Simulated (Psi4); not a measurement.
strontium atom (Sr), singlet (core potentials on Sr).

Here is a job for Psi4.
```
memory 2 GB

molecule mol {
0 1
Sr    0.000000    0.000000    0.000000
}

set {
  basis def2-tzvp
  reference rks
}

energy('b3lyp')
print_variables()
```

What does this run give for the dipole moment, total energy, number of basis functions?


```json
{
  "dipole_moment": "0.00 D",
  "total_energy": "-30.703724 Ha",
  "number_of_basis_functions": "33"
}
```
